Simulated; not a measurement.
Reactions of `C[SiH](Cl)[GeH3]`.

Gas-phase electronic energies from the program, PBE0-D4/def2-TZVP geometries. CCSD(T)/CBS adds triple-zeta CCSD(T) − MP2 to the extrapolated MP2 energy (def2 sets, frozen cores). This one scheme is used for every species. DFT in def2-TZVPP. def2 core potentials past Kr. For Br, Ga, Ge, In, Sb outer-core shells are correlated without core-valence functions, which leaves a few kJ/mol of doubt a bond. Scalar relativity is left out up to krypton. Each species was taken in one conformer, which may not be the lowest.

| reaction | ωB97M-V (eV) | r2SCAN-D4 (eV) | PBE0-D4 (eV) | B2PLYP (eV) | CCSD(T)/CBS(def2) (eV) |
| --- | --- | --- | --- | --- | --- |
| `C[SiH](Cl)[GeH3]` + `BS` → `BS[SiH](C)Cl` + GeH₄ | -0.47 | -0.45 | -0.41 | -0.43 | -0.45 |
| `C[SiH](Cl)[GeH3]` + `OB(O)O` → `OB(O)[O][GeH3]` + `C[SiH2]Cl` | -0.15 | -0.09 | 0.00 | -0.20 | -0.13 |
| `C[SiH](Cl)[GeH3]` + `CNBF` → `C[N]([GeH3])BF` + `C[SiH2]Cl` | 0.15 | 0.22 | 0.28 | 0.13 | 0.13 |
| `C[SiH](Cl)[GeH3]` + `[OH][Ga]([SH])[Br]` → `C[O][Ga]([SH])[Br]` + `Cl[SiH2][GeH3]` | 1.06 | 1.06 | 1.05 | 1.01 | 1.07 |
| `C[SiH](Cl)[GeH3]` + NH₃ → `C[SiH](N)Cl` + GeH₄ | -0.58 | -0.53 | -0.45 | -0.58 | -0.51 |
| `C[SiH](Cl)[GeH3]` + `OC#C[SiH3]` → `[SiH3]C#C[O][GeH3]` + `C[SiH2]Cl` | -0.29 | -0.26 | -0.16 | -0.37 | -0.27 |
| `C[SiH](Cl)[GeH3]` + `C[NH][InH2]` → `C[N]([GeH3])[InH2]` + `C[SiH2]Cl` | 0.08 | 0.14 | 0.20 | 0.05 | 0.02 |
| `C[SiH](Cl)[GeH3]` + `C=CN[SiH2]Cl` → `C=C[N]([GeH3])[SiH2]Cl` + `C[SiH2]Cl` | 0.06 | 0.15 | 0.19 | 0.07 | 0.02 |
| `C[SiH](Cl)[GeH3]` + `BN` → `BN[SiH](C)Cl` + GeH₄ | -0.45 | -0.39 | -0.31 | -0.43 | -0.42 |
| `C[SiH](Cl)[GeH3]` + `[SbH3]` → `C[SiH](Cl)[SbH2]` + GeH₄ | -0.20 | -0.19 | -0.20 | -0.20 | -0.24 |

Largest T1 diagnostic: 0.016, for `C[NH][InH2]`.

Wall-clock times of runs on species here (4 to 14 atoms): PBE0-D4/def2-TZVPP single point (24 runs), 0.35 to 9 s each on 2 to 4 threads, plus one NVIDIA H100 GPU for 2 of the runs; PBE0-D4/def2-TZVP vibrational analysis (20 runs), 3.5 s to 3.2 min each on 2 to 4 threads, plus one NVIDIA H100 GPU for 3 of the runs. They ran on various AMD EPYC, Arm Neoverse and Intel Xeon processors (where recorded). Some hosts and some GPUs were shared, and the program was a development build.
